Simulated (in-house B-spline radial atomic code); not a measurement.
Radial electron density of Rf VIII (Rf7+), [Rn] (5f5/2)6 (5f7/2)5. Method: Dirac-Hartree-Fock, average of the jj configuration, Fermi nucleus of rms radius 5.95324 fm. Calculated with a radial B-spline atomic code at the basis-set limit.

Columns: r (bohr), 4πr²n(r) (electrons per bohr), bar.

```
0.000192    5.404 #
0.000239    7.438 ##
0.000296    10.04 ##
0.000367    13.42 ###
0.000455    17.78 ####
0.000565    23.39 #####
  0.0007    30.41 ######
0.000869    39.26 ########
 0.00108    50.22 ###########
 0.00134    63.33 #############
 0.00166    78.62 #################
 0.00206    96.11 ####################
 0.00255    114.9 ########################
 0.00316    134.1 ############################
 0.00392    151.9 ################################
 0.00487    166.2 ###################################
 0.00604    174.3 #####################################
 0.00749    174.8 #####################################
 0.00929      168 ####################################
  0.0115    157.7 #################################
  0.0143    150.4 ################################
  0.0177    153.8 #################################
   0.022    170.7 ####################################
  0.0273    193.9 #########################################
  0.0338    207.2 ############################################
   0.042      199 ##########################################
  0.0521    177.7 ######################################
  0.0646    170.6 ####################################
  0.0801    190.4 ########################################
  0.0994    207.6 ############################################
   0.123    185.5 #######################################
   0.153    145.2 ###############################
    0.19    141.5 ##############################
   0.235      158 #################################
   0.292      135 #############################
   0.362    84.21 ##################
   0.449    59.73 #############
   0.557    58.49 ############
   0.691    49.96 ###########
   0.857    34.62 #######
    1.06    22.45 #####
    1.32    12.86 ###
    1.63    5.705 #
    2.03    1.576 
    2.52    0.252 
    3.12   0.0207 
    3.87 0.0007017 
     4.8 8.044e-06
```

On this grid the curve has 4 maxima, near 0.00749, 0.0338, 0.0994, 0.235 bohr.

The 5f5/2 radial function P(r) = rR(r), positive near the nucleus, with its small component Q(r) (sign convention: Q ≈ (P' + κP/r)/2c):

```csv
r (bohr),P,Q
0.0143,0.001386,0.00192
0.022,0.005795,0.005428
0.0338,0.02247,0.01375
0.0521,0.07798,0.0299
0.0801,0.2224,0.05107
0.123,0.4764,0.06066
0.19,0.6512,0.03647
0.292,0.2937,-0.009812
0.449,-0.6242,-0.03289
0.691,-1.197,-0.02014
1.06,-0.8911,-0.004595
1.63,-0.3281,0.0001523
2.52,-0.04887,0.0001934
3.87,-0.001894,1.2e-05
```

The calculation behind this took 1.8 s (wall time) on one thread (processor not recorded).
